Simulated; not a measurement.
The numbers below are computed, except where a source is named.
All-electron atom: the copernicium ion Cn32+ in [Xe] 4f14 5d(3/2: 4, 5/2: 5) 5f(5/2: 3, 7/2: 0) (not the ground configuration). Level of theory: Dirac Kohn-Sham, relativistic LDA (MacDonald-Vosko exchange, VWN5 correlation), spin-unpolarised, spherical densities, finite nucleus; Fermi nuclear charge, rms radius 6.07 fm (estimated from 0.836 A^(1/3) + 0.57 fm) (a radial shooting solver on a logarithmic mesh with Libxc functionals).

Unscreened Slater integrals over Kohn-Sham orbitals (cm^-1). Large and small components are both included. Empty in this configuration: 5f7/2.

integral          value
F0(5f5/2,5f5/2)  340210
F2(5f5/2,5f5/2)  176410
F4(5f5/2,5f5/2)  120440
F0(5f5/2,5d5/2)  347250
F2(5f5/2,5d5/2)  180490
F4(5f5/2,5d5/2)  123570
G1(5f5/2,5d5/2)  221680
G3(5f5/2,5d5/2)  143380
G5(5f5/2,5d5/2)  105140
F0(5f5/2,5d3/2)  352660
F2(5f5/2,5d3/2)  182480
G1(5f5/2,5d3/2)  226250
G3(5f5/2,5d3/2)  145350
F0(5f5/2,5p3/2)  357170
F2(5f5/2,5p3/2)  185170
G2(5f5/2,5p3/2)  175000
G4(5f5/2,5p3/2)  122770
F0(5f5/2,5f7/2)  337890
F2(5f5/2,5f7/2)  175300
F4(5f5/2,5f7/2)  119690
G2(5f5/2,5f7/2)  174550
G4(5f5/2,5f7/2)  119260
G6(5f5/2,5f7/2)   90085
F0(5d5/2,5d5/2)  355500
F2(5d5/2,5d5/2)  187480
F4(5d5/2,5d5/2)  129780
F0(5d5/2,5d3/2)  361310
F2(5d5/2,5d3/2)  189970
G2(5d5/2,5d3/2)  188540
G4(5d5/2,5d3/2)  130590
F0(5d5/2,5p3/2)  366140
F2(5d5/2,5p3/2)  193280
G1(5d5/2,5p3/2)  245110
G3(5d5/2,5p3/2)  156470
F0(5d5/2,5f7/2)  344760
F2(5d5/2,5f7/2)  179170
F4(5d5/2,5f7/2)  122660
G1(5d5/2,5f7/2)  221180
G3(5d5/2,5f7/2)  142780
G5(5d5/2,5f7/2)  104640
F0(5d3/2,5d3/2)  367580
F2(5d3/2,5d3/2)  193380
F0(5d3/2,5p3/2)  372710
F2(5d3/2,5p3/2)  197220
G1(5d3/2,5p3/2)  249960
G3(5d3/2,5p3/2)  160060
F0(5d3/2,5f7/2)  350000
F2(5d3/2,5f7/2)  180840
G3(5d3/2,5f7/2)  143480
G5(5d3/2,5f7/2)  104960
F0(5p3/2,5p3/2)  378310
F2(5p3/2,5p3/2)  202250
F0(5p3/2,5f7/2)  354400
F2(5p3/2,5f7/2)  183300
G2(5p3/2,5f7/2)  173150
G4(5p3/2,5f7/2)  121340
F0(5f7/2,5f7/2)  335630
F2(5f7/2,5f7/2)  174310
F4(5f7/2,5f7/2)  119070
F6(5f7/2,5f7/2)   89954

The run behind this took 0.27 s (wall time) on one thread (processor not recorded).
